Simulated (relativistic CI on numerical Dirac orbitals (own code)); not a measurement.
Bh80+: sensitivity of the levels to the model

Base calculation: Dirac-Coulomb-Breit CI, KLI orbitals optimised for each configuration, a model potential for QED, unscaled Slater integrals.

CI space (outside the closed core [Ne]): 3s2.3p6.3d9, 3s2.3p5.3d10, 3s.3p6.3d10, 3s2.3p6.3d8.4s, 3s2.3p6.3d8.4p, 3s2.3p6.3d8.4d, 3s2.3p4.3d10.4s, 3s2.3p5.3d9.4s, 3s2.3p6.3d8.4f, 3s2.3p4.3d10.4p, 3s2.3p6.3d7.4s2, 3s2.3p5.3d9.4p, 3s2.3p4.3d10.4d, 3s2.3p6.3d7.4s.4p, 3s.3p5.3d10.4s, 3s2.3p5.3d9.4d. Levels of other configurations are missing.

The lowest level and the first level of each name with at least 55 % of one term (blank where a level has no safe partner in the second run):

| Level | Base (eV) | Shift (eV) |
| --- | --- | --- |
| 3s2.3p6.3d9 2D_5/2 | 0.00 | 0.00 |
| 3s2.3p6.3d9 2D_3/2 | 385.44 | -0.17 |
| 3s2.3p5.3d10 2P°_3/2 | 1021.25 | +1.25 |
| 3s2.3p5.3d10 2P°_1/2 | 3130.72 | +1.69 |
| 3s.3p6.3d10 2S_1/2 | 3577.55 | -0.40 |
| 3s2.3p6.3d8.4s 4F_9/2 | 3722.14 | -0.29 |
| 3s2.3p6.3d8.4s 2F_7/2 | 3727.76 | -0.19 |
| 3s2.3p6.3d8.4s 2S_1/2 | 3775.48 | +1.58 |
| 3s2.3p6.3d8.4p 2P°_1/2 | 3961.46 | +1.78 |
| 3s2.3p6.3d8.4s 4F_7/2 | 4107.65 | -0.37 |
| 3s2.3p6.3d8.4s 4F_5/2 | 4109.46 | -0.25 |
| 3s2.3p6.3d8.4s 2G_9/2 | 4129.40 | -0.32 |
| 3s2.3p6.3d8.4s 2G_7/2 | 4131.22 | -0.18 |
| 3s2.3p6.3d8.4s 2P_1/2 | 4137.44 | +0.11 |

At this charge energies of transitions that change n are usually good to better than 1 %, and those within a shell (Δn = 0) to a few per cent.

One thing was changed in a second run, which moved the levels as shown. Which?
A. Breit term removed
B. configuration mixing switched off
C. QED terms removed

B. Configuration mixing switched off. Without mixing, levels that were pushed by configurations of the same parity and J return to their single-configuration places.

LS names give the leading component of a level, which can be under half, so a name can repeat, a term be missing and a line seem to break the LS rules.

Timing: of two timed runs behind this, the shorter took 0.8 s of wall time and the longer 0.84 s, on one thread (processor not recorded).
